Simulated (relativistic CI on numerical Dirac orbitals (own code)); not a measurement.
## Energy levels of Ts LVII

Method of calculation: Dirac-Coulomb-Breit CI, orbitals from a KLI potential per configuration, QED by a radiative potential, unscaled Slater integrals (own radial code, finite nucleus).

Configuration list (outside the closed core [Kr]): 4d10 4f14 5s, 4d10 4f14 5p, 4d10 4f13 5s2, 4d10 4f14 5d, 4d10 4f14 5f, 4d10 4f14 5g, 4d10 4f13 5s 5p, 4d9 4f14 5s2, 4d10 4f14 6s, 4d10 4f13 5s 5d, 4d10 4f14 6p, 4d9 4f14 5s 5p, 4d10 4f13 5s 5f, 4d10 4f14 6d, 4d10 4f13 5s 6s, 4d10 4f13 5s 5g. Double excitations out of closed p, d and f shells are left out; levels of such configurations are missing from the list, as are those of other unlisted configurations, and high levels can miss mixing partners.

The lowest level is 4d10 4f14 5s 2S_1/2, with 100 % of that term; Hund's rules for 4d10 4f14 5s give 2S with J = 1/2, in agreement.

| No. | Configuration | Term | J | E (Ry) | % | Landé g | Lifetime (s) | jj configuration (%) |
| --- | --- | --- | --- | --- | --- | --- | --- | --- |
| 1 | 4d10 4f14 5s | 2S | 1/2 | 0.0000 | 100 | 1.992 |  | 5s (100) |
| 2 | 4d10 4f14 5p | 2P° | 1/2 | 9.1326 | 100 | 0.656 | 1.05e-11 | 5p1/2 (100) |
| 3 | 4d10 4f13 5s2 | 2F° | 7/2 | 32.2568 | 100 | 1.132 | 5.68e-04 | 4f7/2^7 (100) |
| 4 | 4d10 4f13 5s2 | 2F° | 5/2 | 35.7990 | 100 | 0.845 | 1.11e-06 | 4f5/2^5 4f7/2^8 (100) |
| 5 | 4d10 4f14 5p | 2P° | 3/2 | 37.0113 | 100 | 1.327 | 1.61e-13 | 5p3/2 (100) |
| 6 | 4d10 4f13 5s 5p | 4D | 7/2 | 40.3765 | 31 | 1.174 | 1.66e-09 | 4f7/2^7 5s 5p1/2 (100) |
| 7 | 4d10 4f13 5s 5p | 2G | 9/2 | 41.0391 | 42 | 1.177 | 1.88e-11 | 4f7/2^7 5s 5p1/2 (100) |
| 8 | 4d10 4f13 5s 5p | 2G | 7/2 | 41.0683 | 33 | 1.107 | 1.91e-11 | 4f7/2^7 5s 5p1/2 (100) |
| 9 | 4d10 4f13 5s 5p | 2D | 5/2 | 41.0778 | 40 | 1.079 | 1.88e-11 | 4f7/2^7 5s 5p1/2 (100) |
| 10 | 4d10 4f13 5s 5p | 4G | 5/2 | 43.9395 | 55 | 0.768 | 7.23e-10 | 4f5/2^5 4f7/2^8 5s 5p1/2 (100) |
| 11 | 4d10 4f13 5s 5p | 2G | 7/2 | 44.6000 | 42 | 0.982 | 1.86e-11 | 4f5/2^5 4f7/2^8 5s 5p1/2 (100) |
| 12 | 4d10 4f13 5s 5p | 2F | 5/2 | 44.6654 | 29 | 0.977 | 1.90e-11 | 4f5/2^5 4f7/2^8 5s 5p1/2 (100) |
| 13 | 4d10 4f13 5s 5p | 4F | 3/2 | 44.6833 | 46 | 0.653 | 1.73e-11 | 4f5/2^5 4f7/2^8 5s 5p1/2 (100) |
| 14 | 4d10 4f14 5d | 2D | 3/2 | 50.8225 | 100 | 0.793 | 1.03e-13 | 5d3/2 (100) |
| 15 | 4d10 4f14 5d | 2D | 5/2 | 55.3596 | 100 | 1.195 | 7.50e-13 | 5d5/2 (100) |
| 16 | 4d10 4f13 5s 5p | 4G | 11/2 | 68.4843 | 100 | 1.264 | 2.56e-09 | 4f7/2^7 5s 5p3/2 (100) |
| 17 | 4d10 4f13 5s 5p | 2D | 3/2 | 68.6672 | 74 | 0.860 | 4.59e-10 | 4f7/2^7 5s 5p3/2 (100) |
| 18 | 4d10 4f13 5s 5p | 4D | 5/2 | 68.7174 | 38 | 1.145 | 8.93e-12 | 4f7/2^7 5s 5p3/2 (100) |
| 19 | 4d10 4f13 5s 5p | 2F | 7/2 | 68.8006 | 35 | 1.220 | 8.69e-12 | 4f7/2^7 5s 5p3/2 (100) |
| 20 | 4d10 4f13 5s 5p | 4F | 9/2 | 68.8120 | 55 | 1.234 | 1.45e-11 | 4f7/2^7 5s 5p3/2 (100) |
| 21 | 4d10 4f13 5s 5p | 2D | 5/2 | 69.5124 | 64 | 1.107 | 1.51e-13 | 4f7/2^7 5s 5p3/2 (96) |
| 22 | 4d10 4f13 5s 5p | 2G | 9/2 | 69.7242 | 71 | 1.145 | 1.09e-13 | 4f7/2^7 5s 5p3/2 (100) |
| 23 | 4d10 4f13 5s 5p | 2F | 7/2 | 69.9536 | 67 | 1.115 | 1.06e-13 | 4f7/2^7 5s 5p3/2 (100) |
| 24 | 4d10 4f13 5s 5p | 4D | 1/2 | 71.9025 | 100 | -0.019 | 2.57e-09 | 4f5/2^5 4f7/2^8 5s 5p3/2 (100) |
| 25 | 4d10 4f14 5f | 2F° | 5/2 | 71.9752 | 100 | 0.851 | 4.86e-13 | 5f5/2 (100) |
| 26 | 4d10 4f13 5s 5p | 4D | 3/2 | 72.0849 | 64 | 0.954 | 7.14e-12 | 4f5/2^5 4f7/2^8 5s 5p3/2 (100) |
| 27 | 4d10 4f13 5s 5p | 2G | 9/2 | 72.1902 | 59 | 1.133 | 8.41e-11 | 4f5/2^5 4f7/2^8 5s 5p3/2 (100) |
| 28 | 4d10 4f13 5s 5p | 4F | 5/2 | 72.3075 | 48 | 1.061 | 6.94e-11 | 4f5/2^5 4f7/2^8 5s 5p3/2 (100) |
| 29 | 4d10 4f13 5s 5p | 4F | 7/2 | 72.3575 | 32 | 1.091 | 6.01e-12 | 4f5/2^5 4f7/2^8 5s 5p3/2 (100) |
| 30 | 4d10 4f13 5s 5p | 2D | 3/2 | 73.1278 | 70 | 0.682 | 1.23e-13 | 4f5/2^5 4f7/2^8 5s 5p3/2 (99) |

Energies count from the lowest computed level; ° marks odd parity; lifetimes are radiative, by E1, M1, E2, M2, E3 decay to levels of this space only. Filled j subshells are mostly left out of the jj labels.

The mean weight of the leading LS term, summed over parents, in these 30 levels is 66 %, and that of the leading jj configuration (from the same eigenvectors) 100 %, so jj coupling describes them better and the LS labels are nominal.

At this charge energies of transitions that change n are usually good to better than 1 %, and those within a shell (Δn = 0) to a few per cent.

LS names give the leading component of a level, which can be under half, so a name can repeat, a term be missing and a line seem to break the LS rules.

Run time: the calculation behind this took 1.2 s of wall time on one thread of Arm Neoverse V1. The host was shared, so the time is rough.
